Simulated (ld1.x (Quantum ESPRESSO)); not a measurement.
# PW91 PAW dataset for chlorine (Cl), scalar-relativistic all-electron reference.

Input for ld1.x (Quantum ESPRESSO) 7.5:

```
&input
   title='Cl', zed=17., rel=1, dft='PW91', iswitch=3,
   config='[Ne] 3s2 3p5 3d-2',
   nld=3, rlderiv=1.30, eminld=-4.0, emaxld=5.0, deld=0.02
 /
 &inputp
   pseudotype=3, lpaw=.true., tm=.true., lloc=-1, rcloc=0.85,
   nlcc=.true., new_core_ps=.true., rcore=0.70,
   which_augfun='PSQ', rmatch_augfun_nc=.true.,
   file_pseudopw='Cl.UPF', file_wfcaegen='ae.wfc', file_wfcncgen='nc.wfc', file_beta='beta', file_chi='chi', file_wfcusgen='us.wfc'
 /
6
3S  1  0   2.00   0.00  0.75  1.00  0.0
3S  1  0   0.00   1.75  0.75  1.00  0.0
3P  2  1   5.00   0.00  0.85  1.20  0.0
3P  2  1   0.00  -0.25  0.85  1.20  0.0
3D  3  2  -2.00   0.05  0.90  1.05  0.0
3D  3  2  -2.00   2.35  0.90  1.05  0.0
 &test
   configts(1)='3s2 3p5'
 /
```

Command:

```bash
ld1.x < Cl.in > Cl.out
```

The program printed (shortened: banner, matrices, multipoles, cross overlaps and the repeated all-electron block are left out):

```
[... start of the log left out ...]
       Zero norm: self consistency problem; state:  1 (l=  0, j=0.0)
       Zero norm: self consistency problem; state:  1 (l=  0, j=0.0)
       Zero norm: self consistency problem; state:  2 (l=  1, j=0.0)
       Zero norm: self consistency problem; state:  1 (l=  0, j=0.0)
       Zero norm: self consistency problem; state:  2 (l=  1, j=0.0)
       Zero norm: self consistency problem; state:  1 (l=  0, j=0.0)
       Zero norm: self consistency problem; state:  2 (l=  1, j=0.0)
       Zero norm: self consistency problem; state:  1 (l=  0, j=0.0)
       Zero norm: self consistency problem; state:  2 (l=  1, j=0.0)
       Zero norm: self consistency problem; state:  1 (l=  0, j=0.0)
       Zero norm: self consistency problem; state:  2 (l=  1, j=0.0)
       Zero norm: self consistency problem; state:  1 (l=  0, j=0.0)
       Zero norm: self consistency problem; state:  2 (l=  1, j=0.0)
       Zero norm: self consistency problem; state:  1 (l=  0, j=0.0)
       Zero norm: self consistency problem; state:  2 (l=  1, j=0.0)
       Zero norm: self consistency problem; state:  1 (l=  0, j=0.0)
       Zero norm: self consistency problem; state:  2 (l=  1, j=0.0)
       Zero norm: self consistency problem; state:  1 (l=  0, j=0.0)
       Zero norm: self consistency problem; state:  2 (l=  1, j=0.0)
       Zero norm: self consistency problem; state:  1 (l=  0, j=0.0)
       Zero norm: self consistency problem; state:  2 (l=  1, j=0.0)
       Zero norm: self consistency problem; state:  1 (l=  0, j=0.0)
       Zero norm: self consistency problem; state:  2 (l=  1, j=0.0)
       Zero norm: self consistency problem; state:  1 (l=  0, j=0.0)
       Zero norm: self consistency problem; state:  2 (l=  1, j=0.0)
       Zero norm: self consistency problem; state:  1 (l=  0, j=0.0)
       Zero norm: self consistency problem; state:  2 (l=  1, j=0.0)
       Zero norm: self consistency problem; state:  1 (l=  0, j=0.0)
       Zero norm: self consistency problem; state:  2 (l=  1, j=0.0)

 %%%%%%%%%%%%%%%%%%%%%%%%%%%%%%%%%%%%%%%%%%%%%%%%%%%%%%%%%%%%%%%%%%%%%%%%%%%%%%
     Error in routine run_pseudo (1):
     Errors in PS-KS equation
 %%%%%%%%%%%%%%%%%%%%%%%%%%%%%%%%%%%%%%%%%%%%%%%%%%%%%%%%%%%%%%%%%%%%%%%%%%%%%%

     stopping ...
```

The run stopped because the pseudo-atom solver did not find the valence states with the expected number of nodes, which is the usual sign of a ghost state.

The run took about 0.65 s on one core of a shared server CPU.
